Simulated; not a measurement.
Gas-phase electronic energies from the program, PBE0-D4/def2-TZVP geometries. CBS: MP2 limit from def2 TZ/QZ plus the TZ coupled-cluster correction, frozen cores. This one scheme is used for every species. Functionals use def2-TZVPP. B3LYP here is the variant with VWN-RPA as its local correlation; programs differ in this. Each species was taken in one conformer, which may not be the lowest.

Consider the ligand exchange at a B–S bond: `CB(S)CF` + HCl → `CB(Cl)CF` + H₂S.

| level | ΔE (kJ/mol) | difference from CCSD(T)/CBS |
| --- | --- | --- |
| PBE-D4 | -7.0 | 3.3 |
| r2SCAN-D4 | -10.2 | 0.1 |
| PBE0-D4 | -8.9 | 1.4 |
| B3LYP-D4 | -11.5 | -1.2 |
| ωB97X-V | -13.2 | -2.9 |
| ωB97M-V | -13.6 | -3.3 |
| B2PLYP | -13.0 | -2.7 |
| PBE | -8.8 | 1.5 |
| r2SCAN | -10.7 | -0.4 |
| PBE0 | -10.5 | -0.2 |
| B3LYP | -14.4 | -4.1 |
| HF/def2-TZVPP | -22.3 | -12.0 |
| MP2/def2-TZVPP | -10.0 | 0.3 |
| SCS-MP2/def2-TZVPP | -12.1 | -1.8 |
| CCSD/def2-TZVPP | -12.2 | -1.9 |
| CCSD(T)/def2-TZVPP | -10.3 | 0.0 |
| HF/def2-QZVPP | -22.5 | -12.2 |
| MP2/def2-QZVPP | -10.1 | 0.2 |
| SCS-MP2/def2-QZVPP | -12.2 | -1.9 |
| HF/CBS(def2) | -22.6 | -12.3 |
| MP2/CBS(def2) | -10.0 | 0.3 |
| CCSD/CBS(def2) | -12.2 | -1.9 |
| CCSD(T)/CBS | -10.3 | 0 |

Largest T1 diagnostic among the species: 0.012.

In def2-TZVPP, CCSD(T) changes the Hartree–Fock value by +12.0 kJ/mol (the triples alone add +1.9 kJ/mol) and MP2 changes it by +12.3 kJ/mol.

CCSD(T)/CBS has its own doubt, a few kJ/mol and more with outer-core shells, so smaller differences from it don't rank the levels.

Wall times of runs on species here (2 to 11 atoms): B97M-V/def2-TZVPP single point (3 runs), 0.55 to 5.5 s each; r2SCAN-D4/def2-TZVPP single point (4 runs), 0.45 to 4.6 s each; wB97M-V/def2-TZVPP single point (4 runs), 0.7 to 11 s each; CCSD(T)/def2-TZVPP single point (4 runs), 0.25 s to 2.7 min each. They ran on 2 to 4 threads of Arm Neoverse V1 or Intel Xeon Platinum 8488C (where recorded). Some hosts were shared with other jobs. The program was a development build.
